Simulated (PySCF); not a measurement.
PySCF input (PW6B95/def2-TZVPD):

```python
from pyscf import gto, scf, dft

mol = gto.M(
    atom='''
    Br   -0.00000000   -0.00000000   -1.76654860
    B     0.00000000    0.00000000    0.00000000
    Br    0.00000000    0.00000000    1.76654860
    ''',
    basis='def2-tzvpd',
    charge=1,
    spin=0,
    verbose=4,
)

mf = dft.RKS(mol, xc='pw6b95').density_fit(auxbasis='def2-universal-jkfit')
mf.grids.level = 3
mf.conv_tol = 1e-9
mf.max_cycle = 100
mf.max_memory = 1500
mf.kernel()
if not mf.converged:
    mf = mf.newton()
    mf.kernel(mf.make_rdm1())
mf.analyze()
```

From its output:

```
macro= 88  E= -5175.19989425331  delta_E= 0  |g|= 0.00206229  1 KF 2 JK
macro= 89  E= -5175.19989425331  delta_E= 0  |g|= 0.00206229  1 KF 2 JK
macro= 90  E= -5175.19989425331  delta_E= 0  |g|= 0.00206229  1 KF 2 JK
macro= 91  E= -5175.19989425331  delta_E= 0  |g|= 0.00206229  1 KF 2 JK
macro= 92  E= -5175.19989425331  delta_E= 0  |g|= 0.00206229  1 KF 2 JK
macro= 93  E= -5175.19989425331  delta_E= 0  |g|= 0.00206229  1 KF 2 JK
macro= 94  E= -5175.19989425331  delta_E= 0  |g|= 0.00206229  1 KF 2 JK
macro= 95  E= -5175.19989425331  delta_E= 0  |g|= 0.00206229  1 KF 2 JK
macro= 96  E= -5175.19989425331  delta_E= 0  |g|= 0.00206229  1 KF 2 JK
macro= 97  E= -5175.19989425331  delta_E= 0  |g|= 0.00206229  1 KF 2 JK
macro= 98  E= -5175.19989425331  delta_E= 0  |g|= 0.00206229  1 KF 2 JK
macro= 99  E= -5175.19989425331  delta_E= 0  |g|= 0.00206229  1 KF 2 JK
Canonicalize SCF orbitals
macro X = 100  E=-5175.19989425331  |g|= 0.00206229  total 138 KF 552 JK
SCF not converged.
SCF energy = -5175.19989425331
**** SCF Summaries ****
Total Energy =                       -5175.199894253313687
Nuclear Repulsion Energy =             288.321003741702953
One-electron Energy =                -7753.605748346328255
Two-electron Energy =                 2290.084850351311616
Two-electron Coulomb Energy =         2478.876494149539667
```

The run did not converge; its last values are not results.
